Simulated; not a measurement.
Q: Charge is removed step by step from the 5s1/2 level of Cm2+, starting from [Rn] 5f8. Code: a radial shooting solver on a logarithmic mesh with Libxc functionals. Model: Dirac Kohn-Sham, PBE, spin-unpolarised, spherical densities, finite nucleus; open shells fill j = l - 1/2 first; Fermi nuclear charge, rms radius 5.8153 fm. At the starting occupation the eigenvalue is -379.66 eV. Estimate the energy to remove one whole electron from this level, the eigenvalue at the end, and how far E(n) bends from a straight line.

A: Delta-SCF 389.73 eV; final eigenvalue -400.22 eV; the deviation from the straight line is -2.573 eV at 0.5 electron removed, the largest on the grid computed. Slater's transition state (half an electron removed) gives 389.63 eV. Integrating minus the eigenvalue over the occupation (Janak's theorem) gives 389.73 eV. The mean slope of the eigenvalue, de/dn, is 20.6 eV per electron.

Run times: 5 timed runs behind this took 0.21 s of wall time each, on one thread (processor not recorded).
